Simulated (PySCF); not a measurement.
F6Se. Atoms are numbered in the order given.

```xyz
7

F      0.0000    -1.7169     0.0000
Se     0.0000     0.0000     0.0000
F      1.7169     0.0000     0.0000
F      0.0000     0.0000     1.7169
F     -1.7169     0.0000     0.0000
F      0.0000     0.0000    -1.7169
F      0.0000     1.7169     0.0000
```

Coordinates come from a B3LYP-D3(BJ)/def2-SVP optimisation.

Level of theory: ωB97X/def2-TZVP run with PySCF.

ESP charges are fitted to the potential on shells at 1.4 to 2.0 van der Waals radii. Atomic charges (e):

```tsv
atom	meta-Löwdin	IAO	Löwdin	Mulliken	ESP fit
F1	-0.43	___	-0.10	-0.23	-0.14
Se2	2.60	___	0.59	1.36	0.86
F3	-0.43	___	-0.10	-0.23	-0.14
F4	-0.43	___	-0.10	-0.23	-0.14
F5	-0.43	___	-0.10	-0.23	-0.14
F6	-0.43	___	-0.10	-0.23	-0.14
F7	-0.43	___	-0.10	-0.23	-0.14
```

Problem. Complete the blanks. (Estimate from the structure and the level; the computed values follow.)

Solution. 
- F1, IAO: -0.45
- Se2, IAO: 2.73
- F3, IAO: -0.45
- F4, IAO: -0.45
- F5, IAO: -0.45
- F6, IAO: -0.45
- F7, IAO: -0.45

Problem. Give the Mayer and Wiberg (Löwdin basis) orders of the bonds. (Estimate from the structure and the level; the computed values follow.)

Solution. 
| bond | Mayer | Wiberg |
|---|---|---|
| F1–Se2 | 0.99 | 1.37 |
| Se2–F3 | 0.99 | 1.37 |
| Se2–F4 | 0.99 | 1.37 |
| Se2–F5 | 0.99 | 1.37 |
| Se2–F6 | 0.99 | 1.37 |
| Se2–F7 | 0.99 | 1.37 |
